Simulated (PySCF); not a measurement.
Polonium: a sound run and one with changed settings

Sound run: Po [Xe] 4f14 5d10 6s2 6p4, Po⁺ [Xe] 4f14 5d10 6s2 6p3. Computed with PySCF 2.14 in aug-cc-pVDZ-PP with ECP60MDF (5s4p3d, 32 functions), with scalar relativity through the core potential. In the sound run the correlated levels freeze 5s2 5p6 5d10 outside the core potential. The sound run starts from symmetry-adapted Hartree-Fock orbitals and uses a fine grid where one is needed.

Changed run: initial guess minao, at most 50 SCF cycles, level shift 0.5 hartree.

```json
{"species": "Po", "method": "UHF", "sound run (hartree)": "-236.72011", "changed run (hartree)": "-236.72011", "converged": "yes"}
{"species": "Po", "method": "PBE", "sound run (hartree)": "-237.80424", "changed run (hartree)": "-237.80424", "converged": "yes"}
{"species": "Po", "method": "M06-L", "sound run (hartree)": "-237.90113", "changed run (hartree)": "-237.90113", "converged": "yes"}
{"species": "Po", "method": "MP2", "sound run (hartree)": "-236.77395", "changed run (hartree)": "-236.75417", "converged": "yes"}
{"species": "Po", "method": "CCSD(T)", "sound run (hartree)": "-236.78661", "changed run (hartree)": "-236.78661", "converged": "yes"}
{"species": "Po⁺", "method": "UHF", "sound run (hartree)": "-236.45417", "changed run (hartree)": "-236.45417", "converged": "yes"}
{"species": "Po⁺", "method": "PBE", "sound run (hartree)": "-237.50015", "changed run (hartree)": "-237.50015", "converged": "yes"}
{"species": "Po⁺", "method": "M06-L", "sound run (hartree)": "-237.59421", "changed run (hartree)": "-237.59421", "converged": "yes"}
{"species": "Po⁺", "method": "MP2", "sound run (hartree)": "-236.49210", "changed run (hartree)": "-236.47874", "converged": "yes"}
{"species": "Po⁺", "method": "CCSD(T)", "sound run (hartree)": "-236.50216", "changed run (hartree)": "-236.50216", "converged": "yes"}
```

Ionisation energy of Po:

```json
{"method": "UHF", "sound run (eV)": "7.237", "changed run (eV)": "7.237"}
{"method": "PBE", "sound run (eV)": "8.275", "changed run (eV)": "8.275"}
{"method": "M06-L", "sound run (eV)": "8.352", "changed run (eV)": "8.352"}
{"method": "MP2", "sound run (eV)": "7.670", "changed run (eV)": "7.495"}
{"method": "SCS-MP2", "sound run (eV)": "7.683", "changed run (eV)": "7.504"}
{"method": "CCSD", "sound run (eV)": "7.726", "changed run (eV)": "7.726"}
{"method": "CCSD(T)", "sound run (eV)": "7.740", "changed run (eV)": "7.740"}
```

A level shift leaves the converged SCF energy unchanged but raises the virtual orbital energies, which shrinks MP2 if it is not removed.

For comparison, NIST gives 8.418 eV between the lowest levels.

Timing: 16 of the runs behind this (PySCF) took 0.05 to 2 s of wall time each (median 0.2 s), on one thread of AMD EPYC 9R45. The hosts were shared with other jobs, which can slow a run. Work shared with other runs, such as the integrals, isn't counted.
